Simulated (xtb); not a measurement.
The xtb input:
```
$ xtb mol.xyz --gfn 2 --chrg 2 --uhf 1 --json

# file mol.xyz
14

C      2.41299101     0.07473078     0.29102240
C      0.92869919     0.00577774     0.10081863
C      0.25779979    -1.17268202    -0.09098957
C     -1.08620540    -1.30686738    -0.25613073
C     -1.85765373    -0.14513915    -0.22702782
C     -1.23616296     1.07514549    -0.03506093
C      0.13561123     1.15624710     0.12713801
H      2.66986056    -0.20663512     1.31262620
H      2.91548459    -0.61637600    -0.38223585
H      2.78120235     1.08158162     0.10908715
H     -1.55154440    -2.26988216    -0.40523349
H     -2.92868068    -0.20769459    -0.35490791
H     -1.82814787     1.97928484    -0.01252415
H      0.61135048     2.11644615     0.27456814
```

Q: Give the partial charges in atom order at the level xtb with GFN2-xTB.

A: C1 -0.12, C2 0.13, C3 0.17, C4 0.06, C5 0.08, C6 0.02, C7 0.04, H8 0.28, H9 0.23, H10 0.19, H11 0.25, H12 0.22, H13 0.23, H14 0.22

Q: Give the total energy at the level GFN2-xTB.

A: -17.2831 Eh
